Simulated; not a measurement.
Consider the hydrogenolysis of a C–Cl bond: `[F][Zn][CH2]Cl` + H₂ → `[CH3][Zn][F]` + HCl.

Gas-phase electronic energies from the program, PBE0-D4/def2-TZVP geometries. CCSD(T)/CBS adds triple-zeta CCSD(T) − MP2 to the extrapolated MP2 energy (def2 sets, frozen cores). This one scheme is used for every species. Functionals use def2-TZVPP. HSE06 is defined as in plane-wave codes. Scalar relativity is left out up to krypton. One conformer a species, not always the lowest.

CCSD(T)/CBS gives -101.7 kJ/mol.

(1) Another level gave -109.8 kJ/mol. Which?
A. HSE06/def2-TZVPP
B. PBE-D4/def2-TZVPP
C. r2SCAN-D4/def2-TZVPP
D. CCSD/def2-TZVPP

Largest T1 diagnostic among the species: 0.016.

Answers

(1) D. CCSD/def2-TZVPP -109.8, HSE06 -104.9, r2SCAN-D4 -100.3, PBE-D4 -96.3 kJ/mol.

From PBE to PBE0 (25 % exact exchange), in def2-TZVPP and without D4, ΔE moves by −5.3 kJ/mol. The D4 term adds +6.1 kJ/mol with B3LYP and +3.1 kJ/mol with PBE0; it sums over pairs of atoms, weighted by their polarisabilities, and B3LYP, whose exchange is more repulsive, gets the larger term.

B3LYP here is the variant with VWN-RPA as its local correlation; programs differ in this.

Wall-clock times of runs on species here (2 to 6 atoms): CCSD(T)/def2-TZVPP single point (2 runs), 0.1 to 0.25 s each on 2 threads; PBE0-D4/def2-TZVP vibrational analysis (4 runs), 0.15 to 62 s each on 2 to 4 threads. They ran on Arm Neoverse V1 or Intel Xeon 6975P-C (where recorded). Some hosts were shared, and the program was a development build.
